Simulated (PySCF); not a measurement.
Compound: Ru(CNMe)2(CO)3, C₇H₆N₂O₃Ru (singlet state).
Bonds: Ru1–C2, Ru1–C8, Ru1–C14, Ru1–C16, Ru1–C18, C2–N3, N3–C4, C8–N9, N9–C10, C14–O15, C16–O17, C18–O19. Hydrogens: H5, H6, H7 on C4; H11, H12, H13 on C10.

Computed, not measured: PySCF, PBE0-D3(BJ)/def2-SVP geometry optimisation, gas phase, def2 core potentials past Kr.

Task: Give the optimised bond lengths and angles.

Result: 
```json
{"bond": "Ru1–C2, Ru1–C8", "length (pm)": "197.4"}
{"bond": "Ru1–C14, Ru1–C16, Ru1–C18", "length (pm)": "192.3"}
{"bond": "C2–N3, C8–N9", "length (pm)": "117.0"}
{"bond": "N3–C4, N9–C10", "length (pm)": "140.3"}
{"bond": "C4–H5 and 5 like bonds", "length (pm)": "110.0"}
{"bond": "C14–O15, C16–O17, C18–O19", "length (pm)": "115.0"}
```

Bonds in one row agree within 1 pm and their mean is given. A selection of angles:
```json
{"angle": "C2–Ru1–C8", "degrees": "179.7"}
{"angle": "C2–Ru1–C14", "degrees": "89.9"}
{"angle": "C14–Ru1–C16", "degrees": "119.5"}
{"angle": "C16–Ru1–C18", "degrees": "120.6"}
{"angle": "Ru1–C2–N3", "degrees": "179.5"}
{"angle": "C2–N3–C4", "degrees": "179.7"}
{"angle": "Ru1–C14–O15", "degrees": "179.9"}
```

Ru1 (ruthenium bonded to 5 C) is trigonal bipyramidal (τ5 = (β − α)/60° = 0.99 from the two widest angles, 179.7° and 120.6° (0 for a square pyramid, 1 for a trigonal bipyramid)). The 4 C–N bonds span 1.170 Å (C8–N9) to 1.403 Å (N9–C10), a spread of 0.233 Å. All 3 C–O bonds measure 1.150 Å. The 5 C–Ru bonds span 1.922 Å (Ru1–C14) to 1.974 Å (Ru1–C8), a spread of 0.052 Å.

Whether it is a minimum is left open (no frequencies).

The PBE0-D3(BJ)/def2-SVP geometry optimisation behind this (19 atoms in its input) took 6.6 min on one thread of Arm Neoverse V1, with a peak memory of 1.5 GiB. The host was shared with other jobs, which can slow a run.
